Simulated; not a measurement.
No III, configuration [Rn] 5f14.

All-electron calculation, Dirac Kohn-Sham, PBEsol, spin-unpolarised, spherical densities, point nucleus. Program: a radial shooting solver on a logarithmic mesh with Libxc functionals.

Energy parts (hartree):
| part | energy |
|---|---|
| total | -36802.7649 |
| kinetic | 48516.4640 |
| electron-nucleus | -98207.9498 |
| Hartree | 13463.9670 |
| exchange-correlation | -575.2460 |

Orbitals (lengths in bohr, moments of r in powers of bohr; <r^-3> diverges for s and p1/2; r(max) is where P^2 peaks):
| orbital | occ. | eigenvalue (hartree) | <r^-3> | r(max) | <r> |
|---|---|---|---|---|---|
| 1s1/2 | 2 | -5511.213 | - | 0.006597 | 0.01158 |
| 2s1/2 | 2 | -1072.441 | - | 0.04102 | 0.04771 |
| 2p1/2 | 2 | -1036.673 | - | 0.02829 | 0.03803 |
| 2p3/2 | 4 | -797.9290 | 51740 | 0.03865 | 0.04975 |
| 3s1/2 | 2 | -279.4836 | - | 0.1167 | 0.1251 |
| 3p1/2 | 2 | -263.3865 | - | 0.1074 | 0.1168 |
| 3p3/2 | 4 | -206.8943 | 13440 | 0.1277 | 0.1378 |
| 3d3/2 | 4 | -182.7993 | 2417 | 0.09730 | 0.1180 |
| 3d5/2 | 6 | -172.1457 | 1738 | 0.1025 | 0.1240 |
| 4s1/2 | 2 | -75.55122 | - | 0.2587 | 0.2696 |
| 4p1/2 | 2 | -68.11956 | - | 0.2540 | 0.2665 |
| 4p3/2 | 4 | -52.64373 | 3753 | 0.2921 | 0.3061 |
| 4d3/2 | 4 | -41.27978 | 648.1 | 0.2785 | 0.2992 |
| 4d5/2 | 6 | -38.57294 | 451.4 | 0.2889 | 0.3104 |
| 4f5/2 | 6 | -23.59181 | 118.2 | 0.2400 | 0.2921 |
| 4f7/2 | 8 | -22.83093 | 109.0 | 0.2444 | 0.2974 |
| 5s1/2 | 2 | -17.86333 | - | 0.5240 | 0.5453 |
| 5p1/2 | 2 | -14.77313 | - | 0.5340 | 0.5609 |
| 5p3/2 | 4 | -10.68908 | 982.4 | 0.6094 | 0.6439 |
| 5d3/2 | 4 | -6.26457 | 146.3 | 0.6423 | 0.7009 |
| 5d5/2 | 6 | -5.66764 | 99.59 | 0.6656 | 0.7291 |
| 5f5/2 | 6 | -0.80929 | 14.16 | 0.7783 | 1.031 |
| 5f7/2 | 8 | -0.72320 | 12.50 | 0.7957 | 1.072 |
| 6s1/2 | 2 | -2.89820 | - | 1.097 | 1.207 |
| 6p1/2 | 2 | -1.98029 | - | 1.188 | 1.345 |
| 6p3/2 | 4 | -1.36741 | 133.7 | 1.418 | 1.633 |

The highest occupied level is 5f7/2 at -19.679 eV. Summed over all electrons, <r^2> = 51.34 bohr^2, which gives a Langevin (diamagnetic) susceptibility term of -40.7 x 10^-6 cm^3/mol.

Run time: the run behind this took 0.29 s (wall time) on one thread (processor not recorded).
